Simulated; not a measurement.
System: SbCl2, charge 1, multiplicity 1. SMILES: [Cl][Sb+][Cl]

Atoms: Sb1, Cl2, Cl3. Bonds: Sb1-Cl2, Sb1-Cl3.

Optimised bond lengths (Å) and angles (degrees) at several levels: r2SCAN/def2-TZVP with the program; PBE0/def2-TZVP with the program; wB97X-V/def2-TZVP with the program.

| coordinate | r2SCAN/def2-TZVP | PBE0/def2-TZVP | wB97X-V/def2-TZVP |
|---|---|---|---|
| Sb1-Cl2 | 2.261 | ? | 2.240 |
| Cl2-Sb1-Cl3 | 100.2 | ? | 99.7 |

**Question.** What belongs in the gaps?

**Answer.** 
- Sb1-Cl2, PBE0/def2-TZVP: 2.252
- Cl2-Sb1-Cl3, PBE0/def2-TZVP: 100.2
